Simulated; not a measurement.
Results at the PBE0-D4/def2-TZVP geometry: HOMO energy (PBE0/def2-TZVPP) -7.49 eV; size of the dipole moment (ωB97M-V/def2-TZVPP) 1.10 D; HOMO energy (PBE/def2-TZVPP) -6.31 eV.

Question: Which molecule gave them?
A. `CCC(O)(O)F`
B. `OC(F)(Cl)Cl`
C. `O[SiH2]/C=C/Cl`
D. `C[SiH]1C[SiH2]C1`

Answer: D. The others give `CCC(O)(O)F`: -8.78, 2.04, -6.99; `OC(F)(Cl)Cl`: -8.99, 1.89, -7.47; `O[SiH2]/C=C/Cl`: -7.62, 1.47, -6.46.

Wall time of a run on species here: PBE0-D4/def2-TZVP vibrational analysis, 2.5 min. It ran on 2 threads of Intel Xeon at 2.7 GHz. Shared host; development build.
